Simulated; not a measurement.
Isolated molecules relaxed with PBE0-D4/def2-TZVP; ΔE leaves out vibrations. CBS: MP2 limit from def2 TZ/QZ plus the TZ coupled-cluster correction, frozen cores. Functionals use def2-TZVPP. HSE06 is defined as in plane-wave codes. def2 core potentials past Kr. For In outer-core shells are correlated without core-valence functions, which leaves a few kJ/mol of doubt a bond. Each species was taken in one conformer, which may not be the lowest.

Consider the redistribution: `[BH2][InH][F]` + `C=C[SiH](C)S` → `B[SiH](C)S` + `C=[CH][InH][F]`.

```csv
level,ΔE (kJ/mol),difference from CCSD(T)/CBS
PBE-D4,30.8,-0.6
revPBE-D4,32.2,0.8
ωB97X-V,32.2,0.8
B2PLYP,33.4,2.0
r2SCAN,32.5,1.1
HSE06,31.8,0.4
HF/def2-TZVPP,36.0,4.6
HF/def2-QZVPP,36.4,5.0
HF/CBS(def2),36.5,5.1
MP2/CBS(def2),34.4,3.0
CCSD(T)/CBS,31.4,0
```

Q: What do rigid-rotor, harmonic-oscillator terms from PBE0-D4/def2-TZVP frequencies (298.15 K, 1 bar) make of the CCSD(T)/CBS value? (Best estimate.)

A: The calculation gave: ΔZPE = -1.5 kJ/mol, ΔH = +30.3 kJ/mol, ΔS = 4 J/(mol·K), ΔG = +29.1 kJ/mol.

Largest T1 diagnostic among the species: 0.015.

From BLYP to BHLYP (50 % exact exchange), in def2-TZVPP and without D4, ΔE moves by +3.8 kJ/mol. Leaving LDA and LC-ωPBE aside and taking each functional with its dispersion term where it has one, the values, not all of them listed here, spread over 5.4 kJ/mol, from PBE-D4 to BHLYP-D4.

CCSD(T)/CBS has its own doubt, a few kJ/mol and more with outer-core shells, so smaller differences from it don't rank the levels.

Wall times of runs on species here (6 to 13 atoms): revPBE-D4/def2-TZVPP single point (4 runs), 1.7 to 5.5 s each; BHLYP-D4/def2-TZVPP single point (4 runs), 2.7 to 8.5 s each; MP2/def2-QZVPP single point (3 runs), 17 to 59 s each; PBE0-D4/def2-TZVP vibrational analysis (4 runs), 81 s to 6.3 min each. They ran on 2 to 4 threads of Arm Neoverse N1 or Intel Xeon Platinum 8375C (where recorded). Some hosts were shared, and the program was a development build.
